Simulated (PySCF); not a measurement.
H₂B₃Cl₃N₃, charge -1, singlet, geometry from GFN2-xTB (a state made from the parent by changing its charge) (in this run its highest filled SCF level lies above zero, so its values depend strongly on the basis, on diffuse functions most of all). Base run: B3LYP/STO-3G (PySCF).

The PySCF input:
```python
from pyscf import gto, scf, dft

mol = gto.Mole()
mol.atom = '''
    Cl    3.06833210   -0.78087770   -0.22114493
    B     1.39523143   -0.24456683   -0.09728063
    N     1.03244511    1.07272525   -0.03479517
    B    -0.29520844    1.38750646    0.06020797
    Cl   -0.89170251    3.04242700    0.14778879
    N    -1.33483110    0.36323038    0.09690349
    B    -0.94591461   -0.98281881    0.03187894
    Cl   -2.17287253   -2.25764566    0.07322953
    N     0.41139037   -1.32269852   -0.06578195
    H    -2.30776230    0.62705470    0.16750697
    H     0.71031960   -2.28682052   -0.11367042
'''
mol.basis = 'sto-3g'
mol.charge = -1
mol.verbose = 4
mol.build()

mf = dft.RKS(mol)
mf.xc = 'b3lyp'
mf.kernel()
```

Variants of this job, named by their change:

```json
[
 {"change": "base", "ΔE vs base (eV)": "0.00", "<S^2>": "0.000", "SCF cycles": "10", "outcome": "converged"},
 {"change": "reference = unrestricted", "ΔE vs base (eV)": "0.00", "<S^2>": "0.000", "SCF cycles": "11", "outcome": "converged"},
 {"change": "charge = -2; multiplicity = 2; reference = restricted open-shell", "ΔE vs base (eV)": "___", "<S^2>": "0.750", "SCF cycles": "9", "outcome": "converged"},
 {"change": "charge = 0; multiplicity = 2", "ΔE vs base (eV)": "1.21", "<S^2>": "0.754", "SCF cycles": "14", "outcome": "converged"},
 {"change": "charge = 0; multiplicity = 2; reference = restricted open-shell", "ΔE vs base (eV)": "-", "<S^2>": "-", "SCF cycles": "50", "outcome": "not converged"},
 {"change": "charge = -1; multiplicity = 5", "ΔE vs base (eV)": "12.02", "<S^2>": "6.006", "SCF cycles": "12", "outcome": "converged"},
 {"change": "charge = 0; multiplicity = 4; reference = restricted open-shell", "ΔE vs base (eV)": "-", "<S^2>": "-", "SCF cycles": "50", "outcome": "not converged"},
 {"change": "charge = -1; multiplicity = 5; reference = restricted open-shell", "ΔE vs base (eV)": "-", "<S^2>": "-", "SCF cycles": "26", "outcome": "not converged"},
 {"change": "charge = 0; multiplicity = 4", "ΔE vs base (eV)": "7.83", "<S^2>": "3.774", "SCF cycles": "13", "outcome": "converged"},
 {"change": "charge = -1; multiplicity = 3", "ΔE vs base (eV)": "5.24", "<S^2>": "2.005", "SCF cycles": "12", "outcome": "converged"},
 {"change": "charge = 1; multiplicity = 1", "ΔE vs base (eV)": "11.38", "<S^2>": "0.000", "SCF cycles": "50", "outcome": "converged"},
 {"change": "charge = -1; multiplicity = 3; reference = restricted open-shell", "ΔE vs base (eV)": "5.27", "<S^2>": "2.000", "SCF cycles": "15", "outcome": "converged"},
 {"change": "charge = -2; multiplicity = 2", "ΔE vs base (eV)": "10.68", "<S^2>": "0.771", "SCF cycles": "13", "outcome": "converged"}
]
```

### Question
Complete the blank.

### Answer

- charge = -2; multiplicity = 2; reference = restricted open-shell, ΔE vs base (eV): 10.76

Open shells are given as the SCF converged; they aren't shown to be the lowest states, and a large step between rows can be another state.

All states are at the same geometry, so the differences are vertical. Another spin state of an ion may lie lower. Anions depend strongly on diffuse functions, and one that lies above the neutral species isn't bound at this level. A row whose <S^2> is well above S(S+1) is a mixture of spin states.
